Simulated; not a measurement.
Problem. The mean radii <r> (bohr) of the occupied orbitals of an atom or ion are listed with their occupations. Calculated with a radial shooting solver on a logarithmic mesh with Libxc functionals: scalar-relativistic Kohn-Sham, r2SCAN, spin-polarised, spherical densities, finite nucleus; meta-GGA in the generalised Kohn-Sham scheme; Fermi nuclear charge, rms radius of each element as measured or else 0.836 A^(1/3) + 0.57 fm.

| orbital | occ. | <r> |
|---|---|---|
| 1s | 2 | 0.01457 |
| 2s | 2 | 0.06119 |
| 2p | 6 | 0.05640 |
| 3s | 2 | 0.1577 |
| 3p | 6 | 0.1610 |
| 3d | 10 | 0.1463 |
| 4s | 2 | 0.3438 |
| 4p | 6 | 0.3683 |
| 4d | 10 | 0.3841 |
| 4f | 14 | 0.3878 |
| 5s | 2 | 0.7337 |
| 5p | 6 | 0.8264 |
| 5d | 10 | 0.9960 |
| 6s | 2 | 1.685 |
| 6p | 6 | 2.095 |
| 7s | 2 | 4.815 |

Name the element and its charge. Open shells, if any, are filled with parallel spins first.

Solution. Z = 88, radium, charge 0: Ra in [Rn] 7s2. The 1s radius gives Z: for a bare nucleus <r> = (2 gamma + 1)/(2Z) with gamma = sqrt(1 - (Z/c)^2), 0.01439 bohr for Z = 88, and screening makes it slightly larger (0.01457 here). The occupations add up to 88, and the charge is Z minus that.

Timing: the run behind this needed 0.33 s of wall time on one thread (processor not recorded).
